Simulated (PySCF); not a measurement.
BeFBr, SMILES [F][Be][Br]. Atoms are numbered in the order given.

```xyz
3

Be     0.0000     0.0000    -1.1717
F      0.0000     0.0000    -2.5427
Br     0.0000     0.0000     0.7877
```

Geometry: PBE0-D3(BJ)/def2-TZVP.

Method: r2SCAN/def2-TZVPD in PySCF.

Mulliken values depend strongly on the basis, most of all with diffuse functions as here. ESP charges are fitted to the potential on shells at 1.4 to 2.0 van der Waals radii. Atomic charges (e):

```tsv
atom	meta-Löwdin	Mulliken	ESP fit	IAO
Be1	1.44	0.23	0.62	1.59
F2	-0.80	-0.10	-0.37	-0.87
Br3	-0.64	-0.13	-0.25	-0.72
```
